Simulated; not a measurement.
Ideal-gas functions of `B[O][GaH2]` at 298.15 K and 1 bar, from a frequency run at PBE0-D4/def2-TZVP.

Molar mass 100.57 g/mol, point group Cs (symmetry number 1), electronic degeneracy 1, moments of inertia 8.019, 134.059, 134.123 u Å². Harmonic wavenumbers (cm⁻¹, unscaled): 63, 76, 249, 531, 553, 625, 727, 1003, 1051, 1233, 1438, 2024, 2032, 2499, 2575.

Use S(trans) = R[1.5 ln M + 2.5 ln T − 1.1517]; rotational temperatures θ = 24.2544 K / I; S(rot) = R[ln(√π/σ · √(T³/θAθBθC)) + 1.5]; for each mode x = 1.438777 ν̃/T, S = R[x/(eˣ − 1) − ln(1 − e⁻ˣ)] and H = RT x/(eˣ − 1); 1 cm⁻¹ = 0.0119627 kJ/mol; R = 8.31446 J/(mol·K).

Problem. By hand: the entropy, in J/(mol·K).

Solution. Translation 166.4. Rotation: θ = 3.0246, 0.1809, 0.1808 K, giving 97.9. Vibration, mode by mode: 18.25, 16.70, 7.27, 2.45, 2.25, 1.71, 1.15, 0.39, 0.32, 0.15, 0.06, 0.01, 0.00, 0.00, 0.00, in all 50.7. Electronic 0.0. Sum 315.0 J/(mol·K).

Problem. By hand: H − E and G − E in kJ/mol, counted from the electronic energy.

Solution. Zero-point energy ½ × 16679 × 0.0119627 = 99.8; thermal vibration 7.4; translation, rotation and pV give 4 RT = 9.9. H − E = 117.1 kJ/mol, and G − E = 117.1 − 298.15 × 315.0/1000 = 23.2 kJ/mol.

Vibration gives 16 % of the entropy, 34.9 J/(mol·K) of it from the modes under 150 cm⁻¹: soft modes count most, and the harmonic formula is weakest for them.

Wall-clock times of runs on this molecule (7 atoms): PBE0-D4/def2-TZVP relaxation, 61 s; PBE0-D4/def2-TZVP vibrational analysis, 1.9 min. They ran on 2 threads of Arm Neoverse N1. The hosts were shared, so the times are rough. The program was a development build.
